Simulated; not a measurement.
Program: an electronic-structure code. Geometries: PBE0-D4/def2-TZVP. ΔE: electronic, gas phase. CCSD(T)/CBS adds triple-zeta CCSD(T) − MP2 to the extrapolated MP2 energy (def2 sets, frozen cores). This one scheme is used for every species. DFT in def2-TZVPP. B3LYP here is the variant with VWN-RPA as its local correlation; programs differ in this. For Br outer-core shells are correlated without core-valence functions, which leaves a few kJ/mol of doubt a bond. Scalar relativity is left out up to krypton. Each species was taken in one conformer, which may not be the lowest.

`O[SiH2]B(F)Br` + CH₄ → `CB(F)[SiH2]O` + HBr  (formal exchange of groups at a B–Br bond)

`O[SiH2]B(F)Br`:

Cartesian coordinates in Å:
```
O 1.075 1.082 -0.941
Si -0.223 0.835 0.041
B -0.485 -1.153 0.363
F -1.534 -1.678 0.949
Br 0.908 -2.376 -0.187
H 1.721 0.374 -0.980
H -0.045 1.489 1.369
H -1.417 1.428 -0.613
```

CH₄:

```xyz
5

C     0.000    0.000    0.000
H     0.633    0.823    0.330
H     0.157   -0.861    0.649
H     0.255   -0.266   -1.025
H    -1.045    0.304    0.047
```

`CB(F)[SiH2]O`:

Z-matrix (Å, degrees):
```
C
B 1 1.558
H 1 1.094 2 111.8
H 1 1.099 2 108.0 3 -115.7
H 1 1.092 2 113.5 3 125.0
F 2 1.334 1 118.6 3 -140.1
Si 2 2.044 1 125.0 3 41.3
O 7 1.658 2 112.9 1 -5.0
H 7 1.496 2 109.4 1 118.9
H 7 1.487 2 110.6 1 -122.4
H 8 0.957 7 117.5 2 66.3
```

HBr:

Z-matrix (Å, degrees):
```
Br
H 1 1.420
```

| level | ΔE (kJ/mol) |
| --- | --- |
| PBE | 91.0 |
| B3LYP | 88.3 |

Problem. What does CCSD(T)/CBS give? (Estimate.)

Solution. Computed: +92.8 kJ/mol. The listed levels differ from it by -1.8, -4.5 kJ/mol.

Largest T1 diagnostic among the species: 0.013.

In def2-TZVPP, CCSD(T) changes the Hartree–Fock value by +3.2 kJ/mol (the triples alone add +2.7 kJ/mol) and MP2 changes it by +9.7 kJ/mol.

CCSD(T)/CBS has its own doubt, a few kJ/mol and more with outer-core shells, so smaller differences from it don't rank the levels.

Wall times of runs on species here (2 to 11 atoms): PBE0-D4/def2-TZVPP single point (4 runs), 0.25 to 3.2 s each; PBE0-D4/def2-TZVP vibrational analysis (3 runs), 1.7 s to 2.2 min each; PBE0-D4/def2-TZVP relaxation (4 runs), 0.85 to 56 s each; CCSD(T)/def2-TZVPP single point (4 runs), 0.55 s to 2.8 min each. They ran on 2 to 4 threads of various AMD EPYC and Arm Neoverse processors (where recorded). Some hosts were shared, and the program was a development build.
